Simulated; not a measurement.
Es LXXXIII, configuration [Ne] 3s2 3p5. All-electron calculation, Dirac Kohn-Sham, AM05, spin-unpolarised, spherical densities, finite nucleus; open shells fill j = l - 1/2 first; Fermi nuclear charge, rms radius 5.85 fm (estimated from 0.836 A^(1/3) + 0.57 fm). Program: a radial shooting solver on a logarithmic mesh with Libxc functionals.

Unscreened Slater integrals over Kohn-Sham orbitals (hartree). Large and small components are both included. Empty in this configuration: 3d3/2.

F0(3p3/2,3p3/2): 6.8130
F2(3p3/2,3p3/2): 3.3457
F0(3p3/2,3p1/2): 7.2507
G2(3p3/2,3p1/2): 3.2409
F0(3p3/2,3s1/2): 7.0032
G1(3p3/2,3s1/2): 4.4487
F0(3p3/2,2p3/2): 9.0287
F2(3p3/2,2p3/2): 2.4263
G0(3p3/2,2p3/2): 0.99413
G2(3p3/2,2p3/2): 1.0846
F0(3p3/2,3d3/2): 7.2671
F2(3p3/2,3d3/2): 3.3560
G1(3p3/2,3d3/2): 3.2904
G3(3p3/2,3d3/2): 2.2451
F0(3p1/2,3p1/2): 7.8378
F0(3p1/2,3s1/2): 7.4985
G1(3p1/2,3s1/2): 4.4923
F0(3p1/2,2p3/2): 10.104
G2(3p1/2,2p3/2): 1.1517
F0(3p1/2,3d3/2): 7.8524
G1(3p1/2,3d3/2): 4.2804
F0(3s1/2,3s1/2): 7.2360
F0(3s1/2,2p3/2): 9.3760
G1(3s1/2,2p3/2): 0.99140
F0(3s1/2,3d3/2): 7.5282
G2(3s1/2,3d3/2): 2.9647
F0(2p3/2,2p3/2): 17.903
F2(2p3/2,2p3/2): 8.4880
F0(2p3/2,3d3/2): 10.138
F2(2p3/2,3d3/2): 3.4136
G1(2p3/2,3d3/2): 3.0569
G3(2p3/2,3d3/2): 1.7644
F0(3d3/2,3d3/2): 8.0721
F2(3d3/2,3d3/2): 4.1345

The calculation behind this took 0.09 s (wall time) on one thread (processor not recorded).
